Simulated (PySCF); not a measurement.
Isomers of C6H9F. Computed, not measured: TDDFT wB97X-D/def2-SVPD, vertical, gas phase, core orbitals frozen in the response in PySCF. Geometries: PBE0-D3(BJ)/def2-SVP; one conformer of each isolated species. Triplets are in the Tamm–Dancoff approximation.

Question: Rank by computed S1–T1 gap, lowest first.
A. `C[C@@H]1[C@H](F)C12CC2`
B. `C=C(C)/C=C/CF`
C. `CC[C@H](F)C1=CC1`
D. `C=C=CC[C@H](C)F`

Answer: A (0.23 eV), D (1.25 eV), C (2.16 eV), B (2.48 eV).

```
                SMILES  S1−T1 (eV)  S1 (eV)  T1 (eV)  S1 mainly    T1 mainly  f(S1)
C[C@@H]1[C@H](F)C12CC2        0.23     7.68     7.45  H→L (82%)    H→L (67%)  0.001
       C=C=CC[C@H](C)F        1.25     5.86     4.60  H→L (69%)  H→L+1 (56%)  0.000
      CC[C@H](F)C1=CC1        2.16     6.41     4.25  H→L (89%)    H→L (82%)  0.142
         C=C(C)/C=C/CF        2.48     5.77     3.28  H→L (98%)    H→L (94%)  0.724
```

H and L stand for HOMO and LUMO. For `C=C=CC[C@H](C)F` the leading configurations of S1 and T1 differ. Singlets come from full response and triplets from the Tamm–Dancoff approximation.

Timing: 4 timed runs behind this (TDDFT wB97X-D/def2-SVPD; inputs of 16 atoms) took 87 s to 6.6 min of wall time each, on one thread of Arm Neoverse N1 or Intel Xeon 6975P-C (where recorded). Some hosts were shared, so the times are rough.
